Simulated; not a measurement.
The structure below was handed to an optimiser as a first guess. Al3O, start arrangement: linear chain, atoms in the order O-Al-Al-Al.

```xyz
4

O      0.0000     0.0000    -3.4214
Al     0.0000     0.0000    -1.1405
Al     0.0000     0.0000     1.1405
Al     0.0000     0.0000     3.4214
```
Charge 0, spin multiplicity 2.

Calculation: PBE0-D3(BJ)/def2-TZVP, unrestricted as run.

After 7 energy evaluations the energy has fallen by 3.48 eV and the atoms rearrange to a network that is a linear chain O–Al–Al–Al. Against the start: Newly counted as bonds: O1–Al2 (2.28 → 1.60 Å). The end point (C∞v): not proven a minimum (small imaginary modes left: 35i cm⁻¹).

Final geometry:
Distances (Å): O1–Al2 1.604, Al2–Al3 2.618, Al3–Al4 2.703; angles (°): O1–Al2–Al3 180.0, Al2–Al3–Al4 180.0.

Another start of this set ends 3.37 eV lower at this level (planar, 5 bonds (2 Al with 2 neighbours, 1 Al with 3 neighbours, 1 O with 3 neighbours); C2v). At the end point <S²> = 0.76. This linear structure has bending modes that are not degenerate, as happens for one component of a Π or Δ state; one real determinant describes such a state only in part. The multiplicity was held at 2; other spin states were not compared, and one may lie lower. Bonds are judged by distance (1.2 times the sum of covalent radii, 1.32 for bridging hydrogen, 1.5 where pieces are held stiffly; atoms across a flat four-ring of two O, N, S or halogen bridges, and doubly bridged s-block atoms, are not joined).
